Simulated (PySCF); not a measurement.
C4H5BFN. Atoms are numbered in the order given.

```xyz
12

N      2.7671     0.0848    -0.3998
C      1.6206     0.2268    -0.5056
C      0.1826     0.3637    -0.6077
C     -0.6791    -0.8628    -1.1012
C     -1.8070    -0.6426    -0.0389
B     -0.7636     0.2881     0.6783
F     -0.6004     0.7135     1.9101
H     -0.0690     1.2644    -1.1963
H     -0.1391    -1.8054    -0.9352
H     -0.9821    -0.8112    -2.1567
H     -2.6626    -0.0836    -0.4550
H     -2.1979    -1.5304     0.4797
```
Charge 0, spin multiplicity 1.

Geometry: B3LYP-D3(BJ)/def2-SVP. The structure was generated by enumeration; whether it is a known compound was not checked.

Vertical ionisation energy (IE) and electron affinity (EA) in eV. Rows of orbital energies are one-electron estimates. Where ΔSCF, EOM or ADC give a negative EA the extra electron is unbound and the value depends on the basis.

```csv
level,IE,EA
"−ε(HOMO), −ε(LUMO), CAM-B3LYP/def2-TZVP (PySCF)",9.97,0.00
"−ε(HOMO), −ε(LUMO), PBE/def2-TZVP (PySCF)",7.21,2.17
```
